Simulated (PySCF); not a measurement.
C₃H₁₂GaP, neutral, multiplicity 1. Atoms are numbered in the order given.

```xyz
17

Ga     0.0000     0.0000     0.5761
C     -0.9121     1.7669     0.8069
H     -0.3339     2.5967     0.3687
H     -1.0225     1.9811     1.8843
H     -1.9236     1.7762     0.3691
C      1.9862    -0.0935     0.8069
H      2.2269    -0.1051     1.8843
H      2.5000     0.7778     0.3691
H      2.4158    -1.0092     0.3687
C     -1.0741    -1.6734     0.8069
H     -1.2045    -1.8760     1.8843
H     -0.5764    -2.5540     0.3691
H     -2.0819    -1.5876     0.3687
P      0.0000     0.0000    -2.1173
H     -1.2292     0.0503    -2.8293
H      0.5710    -1.0897    -2.8293
H      0.6582     1.0394    -2.8293
```
Charge 0, spin multiplicity 1.

Geometry: B3LYP-D3(BJ)/def2-SVP. The isomer is the one that the SMILES or the coordinates give; other isomers of the formula were not compared.

Calculation: PBE/pcSseg-1 (PySCF).

GIAO shieldings, no solvent; atoms alike by connectivity are averaged. δ = σ(ref) − σ: ¹³C against TMS (σ = 182.0 ppm); ¹H against TMS (σ = 31.49 ppm); ³¹P against PH3 (σ = 576.8 ppm), references at their B3LYP-D3(BJ)/def2-TZVP geometries, non-relativistic.

| atoms | nucleus | count | δ (ppm) |
|---|---|---|---|
| C2, C6, C10 | ¹³C | 3 | -2.6 |
| H15, H16, H17 | ¹H | 3 | ? |
| H3, H4, H5, H7, H8, H9, H11, H12, H13 | ¹H | 9 | 0.11 |
| P14 | ³¹P | 1 | ? |

Q: Complete the blanks. (The exact figures need the calculation; the answer reports its results.)

A: 
- H15, H16, H17, δ (ppm): 3.12
- P14, δ (ppm): 52.0
